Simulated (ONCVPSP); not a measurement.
## Cutoff test, Ni, ONCV

Ni (Z = 28), optimised norm-conserving Vanderbilt (ONCV), made with ONCVPSP 4.0.1 (LDA (Perdew-Zunger), scalar-relativistic). Core [Ne] 3s2, reference 3p6 3d8.5 4s1.5. Waves: 4s: rc 2.35 bohr, ncon 4, nbas 8, qcut 3.2 1/bohr, 2 projectors, debl 3.4 Ha; 3p: rc 1.10 bohr, ncon 4, nbas 9, qcut 11.5 1/bohr, 2 projectors, debl 3.6 Ha; 3d: rc 1.00 bohr, ncon 4, nbas 9, qcut 17.6 1/bohr, local. Local part: the d channel. Core correction: Teter function, fcfact 4, rcfact 1.35.

For each optimised wave give the share of its norm inside rc, the residual kinetic energy above qcut (Ha) and the cutoffs (Ha) for errors of 10, 1, 0.1 and 0.01 mHa per electron.

```tsv
wave	norm inside rc	residual KE	10 mHa	1 mHa	0.1 mHa	0.01 mHa
4s	0.372	3.5e-04	2.6	4.3	12.8	29.7
s projector 2	0.136	9.2e-02	10.1	36.3	42.8	51.8
3p	0.849	1.5e-07	33.1	42.4	50.4	57.1
p projector 2	0.031	1.1e-07	23.9	34.1	43.0	50.4
3d	0.580	2.2e-06	87.5	106.5	122.1	135.8
```

The occupied waves need 106 Ha and 122 Ha for 1 and 0.1 mHa. Note: ghosts flagged at negative energy: s at -297.5 eV; GHOST(+) flagged for s at 122.5 eV, p at 250.3 eV. A true bound ghost makes a file unfit for plane-wave use. 1 of 4 tests not solved or not reliable.

Cost: the ONCVPSP run behind this took 3.5 s (wall time) on one thread (processor not recorded).
